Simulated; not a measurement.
## One step, several reactants

1,2-elimination: in every member these bonds form or tighten: C–H; these break or loosen: C–Si, H–O. Only the spectator groups change.

Gas-phase electronic energies, without zero-point energy, by CCSD(T) at an estimated basis limit (MP2 extrapolated from triple and quadruple zeta, plus CCSD(T) − MP2 in triple zeta); the program, def2-TZVPP and QZVPP, frozen cores, on PBE0-D4/def2-TZVP structures. Extrapolation: Hartree–Fock as exp(−7.88 √X), correlation as X^−2.97. All energies, in kJ/mol, count from the reactant; the end structure is reached by relaxing down from the saddle. Brackets give SMILES, or, where every atom is bracketed, only which atoms are joined. Steps whose reference was doubtful or whose search ended elsewhere are left out.

| reactants | products | saddle | end structure | saddle by PBE0-D4/TZ |
| --- | --- | --- | --- | --- |
| CH₄F₂OSi ([CH3][Si]([OH])([F])[F]) | SiOF₂ ([O][Si]([F])[F]) + CH₄ | 303.5 | 231.3 | 291.0 |
| CH₈OSi₂ ([CH3][SiH]([OH])[SiH3]) | Si₂H₄O ([O][SiH][SiH3]) + CH₄ | 289.4 | 167.5 | 278.4 |
| C₂H₈OSi (CC[SiH2]O) | SiH₂O ([O][SiH2]) + C₂H₆ (CC) | ? | 175.0 | 276.1 |
| C₂H₈OSi (C[SiH](C)O) | CH₄OSi ([CH3][SiH][O]) + CH₄ | 285.4 | 170.2 | 273.3 |

(1) What is the height of the saddle for C₂H₈OSi (CC[SiH2]O)? (Judge from chemistry; the value comes from the calculation.)

(2) How do the PBE0-D4 saddles lie against the coupled-cluster estimate?

No T1 diagnostic of these runs exceeds 0.018.

For scale, one of the runs: CCSD(T)/def2-TZVPP, 258 basis functions (an equivalent command: `dft run in.yaml --threads 4`). Hardware: 4 CPU threads, shared host. Wall time 110 s; peak host memory 5.6 GiB.

Answers

(1) Computed: 287.2 kJ/mol relative to the reactant, between the members at 285.4 and 289.4.

(2) All lower, by 11.0 to 12.5 kJ/mol.

Hardware for the timed runs behind this: 4 threads of Arm Neoverse V1 or Intel Xeon Platinum 8175M (where recorded). Some machines were shared with other jobs. The program was a development build.
